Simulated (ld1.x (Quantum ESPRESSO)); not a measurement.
Plane-wave convergence, RRKJ potential for Sr (Z = 38)

```
Element                 : strontium (Sr)
Generator               : ld1.x (Quantum ESPRESSO) 7.5
Type                    : norm-conserving RRKJ (Kleinman–Bylander form)
Functional              : PBE
Relativity              : scalar-relativistic
Frozen core             : [Ar] 3d10
Valence charge          : 10
Reference configuration : 4s2 4p6 4d0 5s1.5 5p0.5
Partial waves           : 4p (bound): rc 1.85 bohr; 4d (bound, empty): rc 2.55 bohr; 4s (bound): rc 1.85 bohr
Local potential         : the s channel
Core correction         : Bessel-smoothed model core, default radius (core density twice the valence density)
rho0                    : 0.005
```

Occupied shells without a wave of their own: 5p, 5s. They enter only through the test configuration that unscreens the potential, and ld1.x also counts them in the model core charge.

The pseudo-atom Hamiltonian at the reference potential is diagonalised in spherical Bessel functions j_l(qr) that vanish at 20 bohr, with q² up to the cutoff. All-electron valence levels (Ry): 4p -1.7261, 5p -0.1153, 4d -0.1277, 4s -3.0558, 5s -0.2844.

How do the lowest levels (Ry) of each channel move with the cutoff, and are there ghosts?

```json
{"cutoff (Ry)": "8", "p #1": "-1.6203", "p #2": "-0.1065", "p #3": "0.0317", "d #1": "-0.0723", "s #1": "-2.9279", "s #2": "-0.2925", "f #1": "0.0766", "Σ f·Δε (mRy)": "910.1"}
{"cutoff (Ry)": "12", "p #1": "-1.6971", "p #2": "-0.1154", "p #3": "0.0286", "d #1": "-0.1121", "s #1": "-2.9801", "s #2": "-0.2936", "f #1": "0.0766", "Σ f·Δε (mRy)": "338.9"}
{"cutoff (Ry)": "18", "p #1": "-1.7018", "p #2": "-0.1169", "p #3": "0.0280", "d #1": "-0.1271", "s #1": "-3.0401", "s #2": "-0.2986", "f #1": "0.0766", "Σ f·Δε (mRy)": "182.3"}
{"cutoff (Ry)": "25", "p #1": "-1.7142", "p #2": "-0.1172", "p #3": "0.0279", "d #1": "-0.1277", "s #1": "-3.0499", "s #2": "-0.3005", "f #1": "0.0766", "Σ f·Δε (mRy)": "85.2"}
{"cutoff (Ry)": "40", "p #1": "-1.7258", "p #2": "-0.1183", "p #3": "0.0276", "d #1": "-0.1277", "s #1": "-3.0536", "s #2": "-0.3009", "f #1": "0.0766", "Σ f·Δε (mRy)": "7.4"}
{"cutoff (Ry)": "50", "p #1": "-1.7261", "p #2": "-0.1185", "p #3": "0.0275", "d #1": "-0.1277", "s #1": "-3.0555", "s #2": "-0.3010", "f #1": "0.0766", "Σ f·Δε (mRy)": "1.5"}
{"cutoff (Ry)": "60", "p #1": "-1.7261", "p #2": "-0.1185", "p #3": "0.0275", "d #1": "-0.1277", "s #1": "-3.0556", "s #2": "-0.3011", "f #1": "0.0766", "Σ f·Δε (mRy)": "0.8"}
{"cutoff (Ry)": "80", "p #1": "-1.7262", "p #2": "-0.1185", "p #3": "0.0275", "d #1": "-0.1277", "s #1": "-3.0558", "s #2": "-0.3011", "f #1": "0.0766", "Σ f·Δε (mRy)": "0.3"}
{"cutoff (Ry)": "400", "p #1": "-1.7262", "p #2": "-0.1185", "p #3": "0.0275", "d #1": "-0.1277", "s #1": "-3.0558", "s #2": "-0.3011", "f #1": "0.0766", "Σ f·Δε (mRy)": "0.0"}
```

Result: no extra level below or beside the all-electron valence levels (p, d, s, f tested); 10 mRy is reached at 40 Ry and 1 mRy at 60 Ry.

ld1.x takes every shell without a wave as core, so the model core holds the 5p, 5s electrons as well and exchange and correlation see them twice. This cancels in the reference configuration, but the file is broken for other ones, and its errors say nothing about a proper core correction. Its largest configuration-test error is -1268 meV.

The calculation behind this took 2.2 s (wall time) on one thread (processor not recorded).
